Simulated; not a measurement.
Values are calculated unless marked as measured or tabulated.
Valence configurations of the nobelium ion No+ (all share [Rn]). Code: a radial shooting solver on a logarithmic mesh with Libxc functionals. Model: Dirac Kohn-Sham, PBEsol, spin-unpolarised, spherical densities, finite nucleus; open shells are shared between the two j in proportion to 2j + 1; Fermi nuclear charge, rms radius 5.9 fm (estimated from 0.836 A^(1/3) + 0.57 fm). Energies are relative to 5f14 7s1; eigenvalues in eV.

[
 {"valence": "5f14 7s1", "E (eV)": "0.000", "e(5f5/2)": "-13.992", "e(5f7/2)": "-11.655", "e(6d3/2)": "-", "e(6d5/2)": "-", "e(7p1/2)": "-"},
 {"valence": "5f13 7s1 7p1", "E (eV)": "10.458", "e(5f5/2)": "-22.017", "e(5f7/2)": "-19.561", "e(6d3/2)": "-", "e(6d5/2)": "-", "e(7p1/2)": "-8.042"},
 {"valence": "5f13 6d1 7p1", "E (eV)": "13.399", "e(5f5/2)": "-20.712", "e(5f7/2)": "-18.260", "e(6d3/2)": "-9.296", "e(6d5/2)": "-8.414", "e(7p1/2)": "-7.642"},
 {"valence": "5f13 6d1.5 7p0.5", "E (eV)": "12.447", "e(5f5/2)": "-19.290", "e(5f7/2)": "-16.842", "e(6d3/2)": "-8.312", "e(6d5/2)": "-7.489", "e(7p1/2)": "-7.020"},
 {"valence": "5f13.5 6d0.5 7s1", "E (eV)": "3.725", "e(5f5/2)": "-16.503", "e(5f7/2)": "-14.110", "e(6d3/2)": "-7.256", "e(6d5/2)": "-6.529", "e(7p1/2)": "-"},
 {"valence": "5f13 7s2", "E (eV)": "5.129", "e(5f5/2)": "-20.250", "e(5f7/2)": "-17.797", "e(6d3/2)": "-", "e(6d5/2)": "-", "e(7p1/2)": "-"},
 {"valence": "5f14 7p1", "E (eV)": "4.576", "e(5f5/2)": "-15.810", "e(5f7/2)": "-13.469", "e(6d3/2)": "-", "e(6d5/2)": "-", "e(7p1/2)": "-7.038"},
 {"valence": "5f12 6d2 7s1", "E (eV)": "20.208", "e(5f5/2)": "-23.984", "e(5f7/2)": "-21.424", "e(6d3/2)": "-9.406", "e(6d5/2)": "-8.405", "e(7p1/2)": "-"},
 {"valence": "5f14 6d1", "E (eV)": "3.744", "e(5f5/2)": "-13.200", "e(5f7/2)": "-10.865", "e(6d3/2)": "-5.965", "e(6d5/2)": "-5.376", "e(7p1/2)": "-"},
 {"valence": "5f13 6d1 7s1", "E (eV)": "8.322", "e(5f5/2)": "-18.998", "e(5f7/2)": "-16.549", "e(6d3/2)": "-8.011", "e(6d5/2)": "-7.191", "e(7p1/2)": "-"}
]

NIST lists [Rn] 5f14 7s1 as the ground configuration; this level of theory agrees among the configurations tried. The energies are those of spherical spin-averaged densities, not of single terms.

Time and hardware: 10 timed runs behind this took 0.22 to 0.26 s of wall time each (median 0.24 s), on one thread (processor not recorded).
